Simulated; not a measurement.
Consider the substitution at a C–C bond: `C=COCCC` + `BO` → `BOCC` + `C=COC`.

Isolated molecules relaxed with PBE0-D4/def2-TZVP; ΔE leaves out vibrations. CCSD(T)/CBS adds triple-zeta CCSD(T) − MP2 to the extrapolated MP2 energy (def2 sets, frozen cores). This one scheme is used for every species. Functionals use def2-TZVPP. B3LYP here is the variant with VWN-RPA as its local correlation; programs differ in this. Each species was taken in one conformer, which may not be the lowest.

CCSD(T)/CBS gives +49.1 kJ/mol.

**Question.** Another level gave +43.4 kJ/mol. Which?
A. B3LYP/def2-TZVPP
B. SCS-MP2/def2-TZVPP
C. MP2/def2-TZVPP
D. r2SCAN/def2-TZVPP

**Answer.** D. r2SCAN 43.4, SCS-MP2/def2-TZVPP 47.6, B3LYP 37.7, MP2/def2-TZVPP 52.5 kJ/mol.

Largest T1 diagnostic among the species: 0.014.

From PBE to PBE0 (25 % exact exchange), in def2-TZVPP and without D4, ΔE moves by +3.7 kJ/mol. In def2-TZVPP, CCSD(T) changes the Hartree–Fock value by +8.3 kJ/mol (the triples alone add +0.2 kJ/mol) and MP2 changes it by +13.2 kJ/mol.

CCSD(T)/CBS has its own doubt, a few kJ/mol and more with outer-core shells, so smaller differences from it don't rank the levels.

Wall-clock times of runs on species here: PBE0-D4/def2-TZVP vibrational analysis (3 runs), 13 s to 2.3 min each. They ran on 2 to 4 threads of Arm Neoverse V1 (where recorded). Some shared hosts; development build.
